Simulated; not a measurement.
PBE against B3LYP (VWN5) for F2H4OSi2 (SMILES O[Si@@H](F)[SiH2]F), multiplicity 1. Each level is taken at its own relaxed geometries (where no basis is named, def2-TZVP; DFT functionals carry a dispersion term only where D3 is named).

The structure compared is the lowest at B3LYP (VWN5) among those that both levels reach and that pass the checks made (modes over 15 cm⁻¹, clear bonding, no singlet with degenerate open orbitals and, where defined, T1 under 0.022 for singlets or 0.03 for open shells and <S²> within 0.1 of the pure value). Its geometry at B3LYP (VWN5):

```xyz
9

O     -1.2818     0.9982    -1.0419
Si    -0.8958    -0.0083     0.1933
F     -1.6018    -1.4424    -0.0064
Si     1.4339    -0.3561     0.1074
F      2.1790     1.0164     0.5135
H     -2.1475     1.4155    -1.0718
H     -1.4171     0.5136     1.4794
H      1.8503    -1.3961     1.0773
H      1.8808    -0.7405    -1.2510
```
Charge 0, spin multiplicity 1.

```csv
quantity,PBE,B3LYP (VWN5),PBE − B3LYP (VWN5)
"O[Si@@H](F)[SiH2]F (C1) above O[Si@@H](F)[SiH2]F (C1) [another conformation, H–O–Si–Si torsions 48° against 167°] (kcal/mol)",-0.1,0.2,-0.3
mean F–Si bond (Å),1.625,1.612,+0.013
mean O–H bond (Å),0.970,0.961,+0.009
mean O–Si bond (Å),1.653,1.639,+0.013
mean Si–H bond (Å),1.496,1.482,+0.014
mean Si–Si bond (Å),2.361,2.357,+0.004
highest mode (cm⁻¹),3752,3852,-100
harmonic zero-point energy (kcal/mol),28.02,28.98,-0.96
```

Energy differences are electronic, without zero-point terms. The ab initio and DFT runs are restricted. Only some starts were tried; other isomers or loose complexes may lie lower. Modes are matched by rank, not by symmetry. 

B3LYP (VWN5) is itself an approximate functional, so these are differences between two approximations. Differences are taken before rounding.
Bonds are judged by distance (1.2 times the sum of covalent radii, 1.32 for bridging hydrogen, 1.5 where pieces are held stiffly; atoms across a flat four-ring of two O, N, S or halogen bridges, and doubly bridged s-block atoms, are not joined).
